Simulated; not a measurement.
Shift of the 1s eigenvalue on ionisation to the NIST ground configuration of the next ion, ion minus parent (eV) across the periodic table, ions of charge +2 in their NIST ground configurations, period by period with the f blocks last; some elements are not shown. Calculated with a radial shooting solver on a logarithmic mesh with Libxc functionals: scalar-relativistic Kohn-Sham, r2SCAN, spin-polarised, spherical densities, finite nucleus; open shells are filled with parallel spins first (spin-orbit coupling, left out, can overturn this in heavy ions); meta-GGA in the generalised Kohn-Sham scheme; Fermi nuclear charge, rms radius of each element as measured or else 0.836 A^(1/3) + 0.57 fm.

Be -60.72  B -20.06  C -23.48  N -26.44  O -29.09  F -31.54  Ne -33.11
Mg -37.91  Al -14.37  Si -15.67  P -15.52  S -16.80  Cl -18.05  Ar -18.84
K -20.13  Ca -21.37  Sc -16.88  Ti -17.47  V -18.12  Cr -18.78  Mn -19.44  Fe -19.05  Co -19.72  Ni -20.40  Cu -21.06  Zn -21.71  Ga -13.49  Ge -14.30  As -13.43  Se -14.22  Br -14.97  Kr -15.38
Rb -16.16  Sr -16.90  Zr -13.24  Nb -13.84  Mo -14.43  Tc -15.02  Ru -15.07  Rh -15.65  Pd -16.24  Ag -16.82  Cd -17.39  In -11.67  Sn -12.20  Sb -11.29  Te -11.84  I -12.36  Xe -12.60
Cs -13.15  Ba -13.67  Lu -9.33  Hf -12.40  Ta -12.84  W -13.28  Re -13.72  Os -13.73  Ir -14.17  Pt -14.61  Au -15.05  Hg -15.48  Tl -11.55  Pb -11.99  Bi -10.59  Po -11.03  At -11.44  Rn -11.60
Fr -12.03  Ra -12.44  Lr -9.33  Rf -9.66  Db -9.73  Sg -9.95  Bh -10.19  Hs -12.91
La -10.67  Ce -17.26  Pr -17.43  Nd -17.64  Pm -17.87  Sm -18.10  Eu -18.34  Gd -11.44  Tb -17.91  Dy -18.11  Ho -18.31  Er -18.51  Tm -18.71  Yb -18.89
Ac -7.74  Th -9.38  Pa -9.49  U -13.96  Np -14.35  Pu -14.73  Am -15.10  Cm -14.90  Bk -15.21  Cf -15.54  Es -15.87  Fm -16.20  Md -16.51  No -16.82

Run times: 206 timed runs behind this needed 0.03 to 4 s of wall time each (median 0.22 s), on one thread (processor not recorded).
